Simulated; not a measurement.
Q: The meitnerium ion Mt2+ is in [Rn] 5f14 6d5 7s2. All-electron calculation, scalar-relativistic Kohn-Sham, PBEsol, spin-polarised, spherical densities, finite nucleus; Fermi nuclear charge, rms radius of each element as measured or else 0.836 A^(1/3) + 0.57 fm. Program: a radial shooting solver on a logarithmic mesh with Libxc functionals. Open shells are filled with parallel spins first. One electron is removed from 7s, 6d, 6p, 5f in turn, with full relaxation. Which removal costs least, and what does each cost?

A: 7s 28.089 eV; 6d 32.739 eV; 6p 77.607 eV; 5f 81.226 eV. The 7s electron leaves first.

Cost: 5 timed runs behind this needed 0.45 to 0.48 s of wall time each (median 0.47 s), on one thread (processor not recorded).
